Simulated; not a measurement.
Born–Oppenheimer molecular dynamics of FH₇SSi₂ (11 atoms, charge 0, multiplicity 1). It starts at the highest image of a converged band, a first-order saddle point between two minima.

Computed with RKS r2SCANh-D4/6-31G*.

| Item | Value |
| --- | --- |
| ensemble | NVE (velocity Verlet) |
| time step | 0.5 fs |
| steps asked | 200 |
| starting velocities drawn for | 100 K |
| seed | 11100 |

First frame:

```xyz
11
Properties=species:S:1:pos:R:3
Si -0.699 -0.030 -0.666
F -0.073 -1.699 0.085
H -0.737 1.216 -1.513
H -1.967 -0.691 -1.053
Si -0.275 0.794 1.474
H 0.863 -1.678 -0.817
S 1.186 -0.800 -1.995
H -0.820 -0.091 2.534
H 1.210 0.812 1.629
H -0.766 2.185 1.681
H 2.078 -0.018 -1.359
```

**Question.** What does the run give?

**Answer.** All steps were run.

```
steps done                                               : 200
time covered                                             : 100 fs
mean temperature over the second half                    : 1098 K
spread of the potential energy over the second half      : 28.9 meV per atom
mean potential energy of the second half above the start : -105.5 meV per atom
```

The conserved energy stayed within 0.015 meV per atom of its start (net change 0.0064 meV per atom), so the integration is sound. The kinetic energy rose, since the run started high on the potential surface and went downhill. It ends in pieces (FH5Si2 + H2S), so much of that is their flight and rotation, not heat. A run of 0.1 ps of so small a system gives no equilibrium averages. The orbitals stay closed-shell, which can raise the energy where a bond breaks towards radicals; this wasn't checked here.

**Question.** What happens to the structure?

**Answer.** Between its relaxed ends the band would form Si1–S7, F2–H6 and break Si1–F2, H6–S7. These pairs go: Si1–S7 2.43 → 4.13 Å, F2–H6 1.30 → 4.96 Å, Si1–F2 1.93 → 1.70 Å, H6–S7 1.50 → 1.35 Å. In the last frame they stand as before the step (other bonds may differ from the relaxed reactants and products). It ends as FH5Si2 + H2S. Pairs count as bonded within 1.25 times the sum of covalent radii (0.12 Å more for H–H). Another seed would give other details.

**Question.** How do temperature and energy run in time?

**Answer.** 
```json
{"time (fs)": "0", "T (K)": "100", "potential energy less start (eV)": "0.000", "conserved less start (meV/atom)": "0.00"}
{"time (fs)": "8", "T (K)": "35", "potential energy less start (eV)": "0.076", "conserved less start (meV/atom)": "0.01"}
{"time (fs)": "16", "T (K)": "57", "potential energy less start (eV)": "0.050", "conserved less start (meV/atom)": "0.01"}
{"time (fs)": "24", "T (K)": "101", "potential energy less start (eV)": "-0.001", "conserved less start (meV/atom)": "0.01"}
{"time (fs)": "32", "T (K)": "299", "potential energy less start (eV)": "-0.232", "conserved less start (meV/atom)": "0.00"}
{"time (fs)": "40", "T (K)": "457", "potential energy less start (eV)": "-0.416", "conserved less start (meV/atom)": "-0.01"}
{"time (fs)": "48", "T (K)": "521", "potential energy less start (eV)": "-0.490", "conserved less start (meV/atom)": "0.01"}
{"time (fs)": "56", "T (K)": "763", "potential energy less start (eV)": "-0.771", "conserved less start (meV/atom)": "-0.01"}
{"time (fs)": "64", "T (K)": "821", "potential energy less start (eV)": "-0.839", "conserved less start (meV/atom)": "0.01"}
{"time (fs)": "72", "T (K)": "1088", "potential energy less start (eV)": "-1.150", "conserved less start (meV/atom)": "0.00"}
{"time (fs)": "80", "T (K)": "1275", "potential energy less start (eV)": "-1.367", "conserved less start (meV/atom)": "0.00"}
{"time (fs)": "88", "T (K)": "1352", "potential energy less start (eV)": "-1.457", "conserved less start (meV/atom)": "0.00"}
{"time (fs)": "96", "T (K)": "1435", "potential energy less start (eV)": "-1.554", "conserved less start (meV/atom)": "-0.01"}
```

Time of the run: 13 min on 2 threads of Intel(R) Xeon(R) Platinum 8259CL CPU @ 2.50GHz (Skylake/Cascade Lake), with other jobs on the host, peak memory 0.24 GiB.
